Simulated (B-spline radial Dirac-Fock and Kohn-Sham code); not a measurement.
**Scattering functions of Fm⁹¹⁺**

System: Fm⁹¹⁺ in the configuration 1s2 2s2 2p5.

Calculated with an atomic code on a B-spline grid, using configuration-average Dirac-Fock orbitals. f₀ is the Fourier transform of the spherical electron density, S the Waller-Hartree incoherent function, and s = sin θ/λ.

| s (Å⁻¹) | f₀ | S |
| --- | --- | --- |
| 0 | 9.000 | 0.000 |
| 0.05 | 9.000 | 0.000 |
| 0.1 | 8.999 | 0.002 |
| 0.15 | 8.997 | 0.004 |
| 0.2 | 8.994 | 0.007 |
| 0.25 | 8.991 | 0.011 |
| 0.3 | 8.987 | 0.016 |
| 0.35 | 8.983 | 0.022 |
| 0.4 | 8.977 | 0.028 |
| 0.45 | 8.971 | 0.036 |
| 0.5 | 8.964 | 0.044 |
| 0.6 | 8.949 | 0.063 |
| 0.7 | 8.931 | 0.086 |
| 0.8 | 8.909 | 0.112 |
| 0.9 | 8.886 | 0.142 |
| 1 | 8.859 | 0.174 |
| 1.1 | 8.830 | 0.210 |
| 1.2 | 8.798 | 0.250 |
| 1.4 | 8.727 | 0.337 |
| 1.6 | 8.646 | 0.436 |
| 1.8 | 8.555 | 0.546 |
| 2 | 8.455 | 0.666 |
| 2.5 | 8.170 | 1.005 |
| 3 | 7.841 | 1.389 |
| 3.5 | 7.476 | 1.805 |
| 4 | 7.087 | 2.238 |
| 5 | 6.270 | 3.112 |
| 6 | 5.459 | 3.938 |

f₀ starts at the number of electrons, 9. The sum of ⟨r²⟩ over the electrons is 0.01933 bohr².
